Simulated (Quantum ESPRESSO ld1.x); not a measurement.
Values are calculated unless marked as measured or tabulated.
Md, 101 electrons, occupied as [Rn] 5f13 7p2 (not the ground configuration). Level of theory: Dirac Kohn-Sham, PBEsol, spin-unpolarised, spherical densities, point nucleus; open shells fill j = l - 1/2 first (ld1.x of Quantum ESPRESSO 7.5).

Spin-orbit splittings of the eigenvalues, e(l+1/2) - e(l-1/2), with zeta = 2 splitting/(2l+1) and mean radii in bohr:

| shell | occ. | splitting (eV) | zeta (eV) | <r> j=l-1/2 | <r> j=l+1/2 |
|---|---|---|---|---|---|
| 2p | 6 | 6167 | 4111 | 0.03876 | 0.05031 |
| 3p | 6 | 1456 | 970.5 | 0.1188 | 0.1395 |
| 3d | 10 | 276.9 | 110.8 | 0.1196 | 0.1255 |
| 4p | 6 | 397.1 | 264.7 | 0.2712 | 0.3104 |
| 4d | 10 | 69.91 | 27.96 | 0.3038 | 0.3149 |
| 4f | 14 | 19.54 | 5.581 | 0.2971 | 0.3024 |
| 5p | 6 | 103.9 | 69.28 | 0.5723 | 0.6547 |
| 5d | 10 | 15.26 | 6.103 | 0.7143 | 0.7424 |
| 5f | 13 | 2.142 | 0.6119 | 1.066 | 1.112 |
| 6p | 6 | 15.64 | 10.43 | 1.373 | 1.665 |
| 7p | 2 | 0.7946 | 0.5297 | 4.863 | 5.825 |

Timing: the run behind this took 2.3 s (wall time) on one thread (processor not recorded).
